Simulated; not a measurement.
A set of 12 reactions (ligand exchange), with CCSD(T)/CBS values in kJ/mol:

```
                                                                            reaction      ΔE
                                `BNC` + `[NH2][AlH][Cl]` → `B[NH][AlH][Cl]` + CH₃NH₂    35.7
                                           `BN[SiH2]OC` + HCl → `BN[SiH2]Cl` + CH₃OH    -1.4
`[SiH3][CH]1[NH][AlH]1` + `OB(O)O[SiH3]` → `OB(O[SiH3])O[SiH3]` + `[CH2]1[NH][AlH]1`   -69.2
                 `[CH3][Mo](=[O])(=[O])[Cl]` + H–F → `[O]=[Mo](=[O])([F])[Cl]` + CH₄  -115.1
                   `C=C[Si@@H](O)[Si@@H](O)F` + CH₃OH → `CO[SiH](O)F` + `C=C[SiH2]O`  -140.2
             `F[Si](F)(F)[SiH3]` + `F[Si](F)(F)S` → `F[Si](F)(F)S[Si](F)(F)F` + SiH₄   -59.5
               `[CH3][Ge]([NH2])([OH])[F]` + NH₃ → `[NH2][Ge]([NH2])([OH])[F]` + CH₄   -29.5
                                      `C[Si](N)(F)BO` + HCl → `C[Si](N)(F)Cl` + `BO`  -142.7
                                        `[OH][Cd][SH]` + NH₃ → `[NH2][Cd][SH]` + H₂O    15.2
                                              `B[SiH](N)F` + HI → `B[SiH](F)I` + NH₃   -36.3
                                          `B[SiH](N)F` + `NCS` → `BNCS` + `N[SiH2]F`  -187.5
                    `[O]=[Nb]([F])([Cl])[Cl]` + H–F → `[O]=[Nb]([F])([F])[Cl]` + HCl    -2.0
```

Calculated with an electronic-structure code (gas phase, PBE0-D4/def2-TZVP geometries, no zero-point term in ΔE). CBS: MP2 limit from def2 TZ/QZ plus the TZ coupled-cluster correction, frozen cores. This one scheme is used for every species. Functionals use def2-TZVPP. B3LYP here is the variant with VWN-RPA as its local correlation; programs differ in this. Elements past krypton have def2 core potentials. For Cd, Ge, I, Mo, Nb outer-core shells are correlated without core-valence functions, which leaves a few kJ/mol of doubt a bond. Scalar relativity is left out up to krypton. Each species was taken in one conformer, which may not be the lowest. Close contacts that the SMILES don't draw, and that count in the energies: H···Al 1.99 Å in `B[NH][AlH][Cl]`; I···B 2.62 Å in `B[SiH](F)I`.

Q: Give the mean, mean absolute and largest difference (level minus CCSD(T)/CBS, kJ/mol) for: PBE-D4, PBE0-D4, B3LYP-D4, ωB97M-V, PBE, r2SCAN, PBE0, HF/def2-TZVPP, MP2/def2-TZVPP, SCS-MP2/def2-TZVPP, CCSD/def2-TZVPP, SCS-MP2/def2-QZVPP, MP2/CBS(def2), CCSD/CBS(def2). (Best estimate.)

A: The calculation gave: 
```csv
level,mean,mean absolute,largest
PBE-D4,0.6,10.4,27.8
PBE0-D4,-0.1,6.1,17.7
B3LYP-D4,-1.4,5.7,-19.6
ωB97M-V,-3.5,4.6,-15.3
PBE,0.7,11.3,25.1
r2SCAN,-4.6,6.1,-28.4
PBE0,0.0,6.8,14.9
HF/def2-TZVPP,-2.4,15.0,49.6
MP2/def2-TZVPP,-3.5,5.6,-10.3
SCS-MP2/def2-TZVPP,-2.8,5.7,-10.6
CCSD/def2-TZVPP,0.4,4.2,17.2
SCS-MP2/def2-QZVPP,-2.7,5.0,-9.6
MP2/CBS(def2),-3.4,5.7,12.4
CCSD/CBS(def2),0.6,2.4,9.3
```

The largest T1 diagnostic in the set is 0.025, for `[CH3][Mo](=[O])(=[O])[Cl]` (customary mark 0.02).

CCSD(T)/CBS is a level of theory with its own doubt, and the functionals carry their triple-zeta basis error, so these figures describe this set and don't rank the functionals.

Wall-clock times of runs on species here (2 to 14 atoms): PBE-D4/def2-TZVPP single point (40 runs), 0.2 to 7.5 s each on 2 to 4 threads, plus one NVIDIA H100 GPU for 4 of the runs; B3LYP-D4/def2-TZVPP single point (40 runs), 0.25 to 14 s each on 2 to 4 threads, plus one NVIDIA H100 GPU for 4 of the runs; wB97M-V/def2-TZVPP single point (40 runs), 0.55 to 32 s each on 2 to 4 threads, plus one NVIDIA H100 GPU for 4 of the runs; CCSD(T)/def2-QZVPP single point (10 runs), 0.75 to 87 s each on 2 threads, plus one NVIDIA H100 GPU for one of the runs; PBE0-D4/def2-TZVP relaxation (40 runs), 0.65 to 74 s each on 2 to 4 threads, plus one NVIDIA H100 GPU for 4 of the runs; PBE0-D4/def2-TZVP vibrational analysis (34 runs), 0.8 s to 4 min each on 2 to 4 threads, plus one NVIDIA H100 GPU for one of the runs. They ran on various AMD EPYC, Arm Neoverse and Intel Xeon processors (where recorded). Some hosts and some GPUs were shared with other jobs. The program was a development build.
